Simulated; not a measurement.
Reactions of C$_{2}$H$_{4}$SSi, SMILES `S[SiH]1C=C1`.

Gas-phase electronic energies from the program, PBE0-D4/def2-TZVP geometries. CCSD(T)/CBS is the MP2 limit (def2-TZVPP, def2-QZVPP) plus CCSD(T) − MP2 in def2-TZVPP, frozen cores. This one scheme is used for every species, atoms too. No spin–orbit coupling; open shells (•) take unrestricted orbitals. Spin–orbit coupling would lower the free atoms: a little for C, S, Si. def2 core potentials past Kr. For Ge, In outer-core shells are correlated without core-valence functions, so the limit isn't a true one: a few kJ/mol of doubt a bond, and 10 to 20 or more in all where bonds break to atoms. Scalar relativity is left out up to krypton. Each species was taken in one conformer, which may not be the lowest.

| reaction | MP2/CBS(def2) (kJ/mol) | CCSD(T)/CBS(def2) (kJ/mol) |
| --- | --- | --- |
| `S[SiH]1C=C1` + `[SH][GeH2][Cl]` → `Cl[SiH]1C=C1` + `[SH][GeH2][SH]` | -12 | -11 |
| `S[SiH]1C=C1` → `[SiH3]C#CS` | 67 | 68 |
| `S[SiH]1C=C1` + `O[SiH2]O[SiH2]F` → `F[SiH]1C=C1` + `O[SiH2]O[SiH2]S` | 8 | 7 |
| `S[SiH]1C=C1` + `O[SiH2]O` → `O[SiH2]O[SiH]1C=C1` + H₂S | -47 | -51 |
| `S[SiH]1C=C1` → 2 C• + 4 H• + S• + Si• | 2981 | 2926 |
| `S[SiH]1C=C1` + `[OH][InH][Cl]` → `C1=C[SiH2]1` + `[OH][In]([SH])[Cl]` | -19 | -19 |
| `S[SiH]1C=C1` + CH₄ → `C[SiH]1C=C1` + H₂S | 72 | 67 |
| `S[SiH]1C=C1` → `SC1=C[SiH2]1` | 83 | 84 |
| `S[SiH]1C=C1` + H₂ → `C1=C[SiH2]1` + H₂S | 55 | 45 |
| `S[SiH]1C=C1` → `C=C1[SiH2]S1` | -15 | -13 |

Largest T1 diagnostic: 0.015, for `[OH][InH][Cl]`.

Wall times of runs on species here (2 to 12 atoms): PBE0-D4/def2-TZVPP single point (19 runs), 0.05 to 6 s each; MP2/def2-QZVPP single point (15 runs), 4.9 to 37 s each; PBE0-D4/def2-TZVP relaxation (19 runs), 0.15 to 95 s each; PBE0-D4/def2-TZVP vibrational analysis (17 runs), 0.15 s to 5.7 min each. They ran on 2 to 4 threads of various AMD EPYC, Arm Neoverse and Intel Xeon processors (where recorded). Some hosts were shared, so the times are rough. The program was a development build.
